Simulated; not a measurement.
Results of a calculation; reference values are marked as such.
Problem. All-electron atom: Rg I in [Rn] 5f14 6d10 7s1 (a chosen configuration; the ground configuration is not known). Code: a radial shooting solver on a logarithmic mesh with Libxc functionals. Model: scalar-relativistic Kohn-Sham, XLYP, spin-unpolarised, spherical densities, finite nucleus; Fermi nuclear charge, rms radius 6.05 fm (estimated from 0.836 A^(1/3) + 0.57 fm). Some entries of the table are withheld. Estimate them.

| orbital | occ. | eigenvalue (hartree) | <1/r> (bohr^-1) | <r> (bohr) |
|---|---|---|---|---|
| 1s | 2 | -6890.629 | 182.7 | 0.009981 |
| 2s | 2 | -1396.191 | 43.16 | (1) |
| 2p | 6 | -1056.030 | 30.99 | 0.04205 |
| 3s | 2 | -372.9682 | 15.41 | 0.1093 |
| 3p | 6 | -282.0945 | 12.12 | 0.1187 |
| 3d | 10 | -225.7793 | 10.92 | 0.1095 |
| 4s | 2 | -105.6964 | 6.740 | 0.2332 |
| 4p | 6 | -76.28311 | 5.502 | 0.2612 |
| 4d | 10 | -54.85293 | 4.924 | 0.2697 |
| 4f | 14 | -34.80115 | 4.566 | 0.2564 |
| 5s | 2 | -26.93038 | 3.188 | 0.4613 |
| 5p | 6 | -17.17322 | 2.613 | (2) |
| 5d | 10 | -9.41458 | 2.228 | 0.6027 |
| 6s | 2 | -4.62316 | 1.436 | 0.9506 |
| 5f | 14 | -2.31441 | 1.779 | 0.7300 |
| 6p | 6 | -2.05954 | 1.097 | 1.198 |
| 7s | 1 | -0.30436 | 0.4910 | 2.593 |
| 6d | 10 | -0.23056 | 0.7017 | 1.868 |

Solution. 
(1) 2s <r> (bohr): 0.04190
(2) 5p <r> (bohr): 0.5331

Time and hardware: the calculation behind this took 0.25 s of wall time on one thread (processor not recorded).
